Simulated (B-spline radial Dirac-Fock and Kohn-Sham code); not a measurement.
Method: Dirac-Fock (average of configuration) total-energy differences with a finite nucleus, the Breit interaction including its frequency dependence, and self-energy and vacuum-polarisation corrections. Computed with an atomic code on a B-spline grid. Free atoms and ions in their tabulated ground configurations, energies from the vacuum level.

Question: Order these levels by binding energy, lowest first.
A. Bk⁴⁺ 3d3/2
B. Pa⁴⁺ 3s
C. Cf²⁺ 3s
D. Ra³⁺ 3p3/2
E. Eu⁴⁺ 2s
F. No⁴⁺ 3d3/2

Answer: D (3825.5 eV), A (4410.3 eV), F (5089.5 eV), B (5418.5 eV), C (6787.8 eV), E (8120.1 eV).
